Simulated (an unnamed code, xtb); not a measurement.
## Relative energy of two structures of C2H2SiSn

We compare I, a singlet given by its coordinates, with II, a singlet given by its coordinates. Both are isolated molecules in the gas phase, relaxed with B3LYP-D3(BJ)/def2-SVP.

I (Å):

```xyz
6

C    -0.3327   -0.0088   -0.5094
C     0.0592    0.2540    0.8003
Si   -0.8747   -0.6894   -2.0091
Sn   -0.6371   -2.0796    0.3098
H     1.1227    0.3294    1.0647
H    -0.6208    0.7579    1.5005
```

Close contacts (Å): C1–C2 1.39, C1–Si3 1.73, C1–Sn4 2.25, C2–Sn4 2.48, Si3–Sn4 2.71, C2–H5 1.10, C2–H6 1.10.

II (Å):

```
atom    x (Å)    y (Å)    z (Å)
   C   0.3124  -0.1211  -0.0160
   C  -0.7735  -0.9489  -0.2434
  Si  -1.1804  -1.2050   1.5485
  Sn  -0.7170   1.4133   1.1312
   H   1.3001  -0.2096  -0.4890
   H  -1.0076  -1.4876  -1.1726
```

Close contacts (Å): C1–C2 1.38, C1–Sn4 2.17, C2–Si3 1.86, Si3–Sn4 2.69, C1–H5 1.10, C2–H6 1.10.

Question: Estimate which is lower in electronic energy at CCSD(T)/def2-TZVP, and by roughly how much.

Answer: The CCSD(T)/def2-TZVP calculation puts structure I lower, by 12.5 kcal/mol.

How the difference moves with the method:

| level | geometry | E(II) − E(I) (kcal/mol) | departure from the last row (kcal/mol) | job, with rough time for the two |
| --- | --- | --- | --- | --- |
| GFN2-xTB | GFN2-xTB | −10.0 | −22.5 | optimisation |
| HF/STO-3G | GFN2-xTB | −10.5 | −23.1 | single point, 0.82 s |
| r2SCAN-D4/def2-SVP | GFN2-xTB | +18.4 | +5.9 | single point, 3.4 s |
| B3LYP-D3(BJ)/def2-SVP | B3LYP-D3(BJ)/def2-SVP | +10.5 | −2.0 | optimisation, 30 s |
| HF/def2-TZVP | B3LYP-D3(BJ)/def2-SVP | +8.6 | −3.9 | part of the CCSD(T) run |
| MP2/def2-TZVP | B3LYP-D3(BJ)/def2-SVP | +17.1 | +4.6 | part of the CCSD(T) run |
| CCSD(T)/def2-TZVP | B3LYP-D3(BJ)/def2-SVP | +12.5 |  | single point, 81 s |

GFN2-xTB, HF/STO-3G put the two in the other order. The largest departure from CCSD(T)/def2-TZVP is that of HF/STO-3G, 23.1 kcal/mol.

With harmonic frequencies from B3LYP-D3(BJ)/def2-SVP (ideal gas, rigid rotor, one conformer each, 298.15 K, 1 atm): the zero-point term adds −0.4 kcal/mol; ΔH is +12.0 and ΔG +12.3 kcal/mol.

The T1 diagnostic of structure II is large, so the coupled-cluster value is less sure. The correlated steps freeze 11 core orbitals; the filled d shell of Sn is correlated, in a basis made for valence electrons. Atoms past krypton carry core potentials in the def2 sets, other sets are all-electron and non-relativistic, and no spin–orbit term is included. Mirror images aren't counted in ΔG. Run with the unnamed code, xtb 6.7.1; the last row on 2 threads of Arm Neoverse V1 on a shared host.
